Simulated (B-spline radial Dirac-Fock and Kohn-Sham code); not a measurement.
The computed values come from a B-spline atomic structure program: relaxed Dirac-Fock hole states (ΔSCF) with Breit and QED corrections and a finite nucleus. Free neutral atoms.

Problem. Order these X-ray lines by photon energy, lowest first.
A. Ga Kβ1
B. Ce Lγ4
C. Hg Lη
D. Po Lℓ
E. Eu Lβ7
F. Ir Lβ2

Solution. B (6538.1 eV), E (6928.1 eV), D (9648.5 eV), A (10261.7 eV), C (10639.2 eV), F (10916.6 eV).
